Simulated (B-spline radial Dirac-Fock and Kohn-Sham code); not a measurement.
## X-ray scattering factor of Es³⁶⁺

System: the Es³⁶⁺ ion in the configuration [Kr] 4d10 4f14 5s2 5p1.

Calculated with a radial B-spline solver, using Dirac-Fock orbitals of the configuration average with a finite nucleus. f₀ is the Fourier transform of the spherical electron density, S the Waller-Hartree incoherent function, and s = sin θ/λ.

```
s (Å⁻¹)      f₀       S
      0  63.000   0.000
   0.04  62.944   0.048
   0.05  62.913   0.075
   0.06  62.874   0.108
   0.08  62.777   0.191
    0.1  62.652   0.297
   0.13  62.413   0.498
   0.16  62.115   0.748
    0.2  61.626   1.152
   0.26  60.708   1.895
   0.33  59.377   2.934
   0.41  57.557   4.293
   0.52  54.635   6.340
   0.66  50.441   9.053
   0.84  44.734  12.483
   1.06  37.984  16.443
   1.34  30.591  21.047
   1.69  23.719  26.046
   2.14  18.228  31.502
   2.71  14.563  37.431
   3.43  11.820  43.227
   4.34   8.963  48.027
    5.5   6.419  51.949
```

f₀ starts at the number of electrons, 63, and has fallen to half at s ≈ 1.31 Å⁻¹. The sum of ⟨r²⟩ over the electrons is 4.751 bohr².
